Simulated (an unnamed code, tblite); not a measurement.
Series AgX(CO): vertical EA (eV) at several levels, gas phase, relaxed structures; the unnamed code, xTB through tblite. Core potentials for Ag in the def2 sets, no spin–orbit coupling. Raw xTB energies of ions are shifted by several eV. Names give formal oxidation states. A dash marks a value that wasn't run or was left out as unsound. The structures are stationary points that may keep the symmetry of their start. Remarks come from the PBE and PBE0 runs and from stability tests at other levels; not every state was tested. A HOMO above zero means that the electron is unbound at that level and held by the basis, or that self-interaction error raises the level; the energy of removing that electron tells which.

| species | state | geometry | PBE-D4/def2-TZVPD | r2SCAN-D4/def2-TZVPD | PBE0-D4/def2-TZVPD | remarks |
| --- | --- | --- | --- | --- | --- | --- |
| Ag(CO)Cl (AgCClO) | singlet to doublet | PBE-D4/def2-TZVP | 0.57 | 0.62 | 0.64 | HOMO above zero (-1 doublet) |
| Ag(CO)H (CHAgO) | singlet to doublet | PBE0-D4/def2-TZVP | 0.24 | 0.27 | 0.23 | HOMO above zero (-1 doublet) |
| Ag(CO)F (AgCOF) | singlet to doublet | PBE-D4/def2-TZVP | 0.39 | 0.43 | 0.45 | HOMO above zero (-1 doublet) |
| Ag(CO)Br (AgCBrO) | singlet to doublet | PBE0-D4/def2-SVP | 0.57 | 0.62 | 0.63 | HOMO above zero (-1 doublet) |
| Ag(CO)(CN) (AgC2NO) | singlet to doublet | PBE0-D4/def2-SVP | 0.99 | 1.03 | 0.98 | HOMO above zero (-1 doublet) |
| Ag(CO)(SiH3) (CH3AgOSi) | singlet to doublet | PBE0-D4/def2-SVP | 0.60 | 0.62 | 0.58 | HOMO above zero (-1 doublet) |
| Ag(CO)Me (C2H3AgO) | singlet to doublet | PBE-D4/def2-SVP | 0.20 | 0.23 | 0.23 | HOMO above zero (-1 doublet) |
| Ag(CO)(vinyl) (C3H3AgO) | singlet to doublet | r2SCAN-D4/def2-SVP | 0.40 | 0.43 | 0.38 | HOMO above zero (-1 doublet) |
| Ag(CO)(OMe) (C2H3AgO2) | singlet to doublet | B3LYP-D4/def2-SVP | 0.32 | 0.34 | 0.37 | HOMO above zero (-1 doublet) |
| Ag(CO)(SMe) (C2H3AgOS) | singlet to doublet | PBE0-D4/def2-SVP | 0.56 | 0.57 | 0.57 | HOMO above zero (-1 doublet) |

Problem. Estimate the column for GFN1-xTB.

Solution. Ag(CO)Cl (AgCClO) 5.72; Ag(CO)H (CHAgO) 4.52; Ag(CO)F (AgCOF) 5.20; Ag(CO)Br (AgCBrO) 4.52; Ag(CO)(CN) (AgC2NO) 5.57; Ag(CO)Me (C2H3AgO) 4.97; Ag(CO)(vinyl) (C3H3AgO) 5.27; Ag(CO)(OMe) (C2H3AgO2) 5.02; Ag(CO)(SMe) (C2H3AgOS) 5.00.

Over the 9 species that have every level, the mean is 5.09 at GFN1-xTB, 0.47 at PBE-D4/def2-TZVPD, 0.50 at r2SCAN-D4/def2-TZVPD, 0.50 at PBE0-D4/def2-TZVPD.

Time and hardware: 118 timed runs behind this (inputs of 4 to 8 atoms), on 1 to 4 threads of various AMD EPYC, Arm Neoverse and Intel Xeon processors. Among them: PBE-D4/def2-TZVPD single point in the unnamed code (20 runs, 4 to 8 atoms), 0.8 to 37 s each on 2 to 4 threads; PBE0-D4/def2-SVP relaxation in the unnamed code (4 runs, 4 to 8 atoms), 7 to 36 s each on 2 to 4 threads; PBE-D4/def2-SVP relaxation in the unnamed code (7 atoms), 38 s on 4 threads. Each time covers all that its run computed. The hosts were shared with other jobs. The unnamed code was a development build.
